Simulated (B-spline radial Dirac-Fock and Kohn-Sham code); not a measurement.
# X-ray scattering factor of Po³⁰⁺

System: Po³⁰⁺ in the configuration [Kr] 4d10 4f8.

Input file task.json (cfg lists n, l and occupation; rrms is the nuclear radius in fm):

```json
{"items": [{
  "Z": 84,
  "q": 30,
  "cfg": [[1, 0, 2], [2, 0, 2], [2, 1, 6], [3, 0, 2], [3, 1, 6], [3, 2, 10], [4, 0, 2], [4, 1, 6], [4, 2, 10], [4, 3, 8]],
  "A": 209,
  "rrms": 5.5628,
  "do": ["scatter"],
  "s": [0.0, 0.05, 0.1, 0.15, 0.2, 0.25, 0.3, 0.35, 0.4, 0.45, 0.5, 0.6, 0.7, 0.8, 0.9, 1.0, 1.1, 1.2, 1.4, 1.6, 1.8, 2.0, 2.5, 3.0, 3.5, 4.0, 5.0, 6.0],
  "pz": [0, 0.1, 0.2, 0.3, 0.4, 0.5, 0.6, 0.8, 1.0, 1.2, 1.4, 1.6, 1.8, 2.0, 2.5, 3.0, 4.0, 5.0, 7.0, 10.0, 15.0, 20.0, 30.0, 40.0, 60.0, 100.0],
  "hv_scatter": [1000, 2000, 5000, 17479.3, 20000, 30000, 500000, 1000000]
}]}
```

Launch: `python xray_run.py task.json out`

Calculated with a B-spline atomic structure program, using configuration-average Dirac-Fock orbitals. f₀ is the Fourier transform of the spherical electron density, S the Waller-Hartree incoherent function, and s = sin θ/λ.

| s (Å⁻¹) | f₀ | S |
| --- | --- | --- |
| 0 | 54.000 | 0.000 |
| 0.05 | 53.910 | 0.066 |
| 0.1 | 53.643 | 0.262 |
| 0.15 | 53.202 | 0.585 |
| 0.2 | 52.593 | 1.027 |
| 0.25 | 51.826 | 1.580 |
| 0.3 | 50.911 | 2.232 |
| 0.35 | 49.863 | 2.972 |
| 0.4 | 48.694 | 3.785 |
| 0.45 | 47.422 | 4.659 |
| 0.5 | 46.061 | 5.581 |
| 0.6 | 43.144 | 7.517 |
| 0.7 | 40.076 | 9.504 |
| 0.8 | 36.982 | 11.475 |
| 0.9 | 33.969 | 13.385 |
| 1 | 31.123 | 15.208 |
| 1.1 | 28.503 | 16.938 |
| 1.2 | 26.147 | 18.575 |
| 1.4 | 22.267 | 21.601 |
| 1.6 | 19.411 | 24.347 |
| 1.8 | 17.360 | 26.853 |
| 2 | 15.854 | 29.128 |
| 2.5 | 13.180 | 33.823 |
| 3 | 10.924 | 37.281 |
| 3.5 | 8.903 | 39.873 |
| 4 | 7.306 | 41.905 |
| 5 | 5.443 | 44.934 |
| 6 | 4.566 | 47.074 |

f₀ starts at the number of electrons, 54, and has fallen to half at s ≈ 1.16 Å⁻¹. The sum of ⟨r²⟩ over the electrons is 4.870 bohr².
